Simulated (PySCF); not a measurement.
Se(OH)(OMe) (CH4O2Se), SMILES CO[Se]O. Heavy atoms are numbered as in [Se:1]([OH:2])[O:4][CH3:5]. Hydrogens are named by the atom that carries them.

Geometry optimised at B3LYP-D3(BJ)/def2-SVP. This is a generated structure with no PubChem entry under its InChIKey; it may be hypothetical. One conformer was computed; it need not be the lowest.

Method: HF/def2-TZVP (PySCF).

ESP charges are fitted to the potential on shells at 1.4 to 2.0 van der Waals radii. Atomic charges (e), one atom of each kind:

| atom | IAO | ESP fit | Löwdin | Mulliken | meta-Löwdin |
|---|---|---|---|---|---|
| Se1 | 0.75 | 0.21 | 0.45 | 0.44 | 0.72 |
| O2 (OH) | -0.75 | (withheld) | -0.35 | -0.59 | -0.72 |
| H on O2 | 0.37 | 0.40 | 0.15 | 0.35 | 0.35 |
| O4 | -0.62 | (withheld) | -0.18 | -0.45 | -0.61 |
| C5 (CH3) | -0.12 | (withheld) | -0.36 | -0.09 | -0.04 |
| H on C5 | 0.12 | 0.07 | 0.10 | 0.12 | 0.09 |

Problem. What belongs in the gaps? (Estimate from the structure and the level; the computed values follow.)

Solution. 
- O2 (OH), ESP fit: -0.50
- O4, ESP fit: -0.33
- C5 (CH3), ESP fit: -0.01

Computed Mayer and Wiberg (Löwdin basis) orders of the bonds:
```tsv
bond	Mayer	Wiberg
Se1–O2	0.94	1.48
Se1–O4	0.94	1.42
O4–C5	0.88	1.54
```
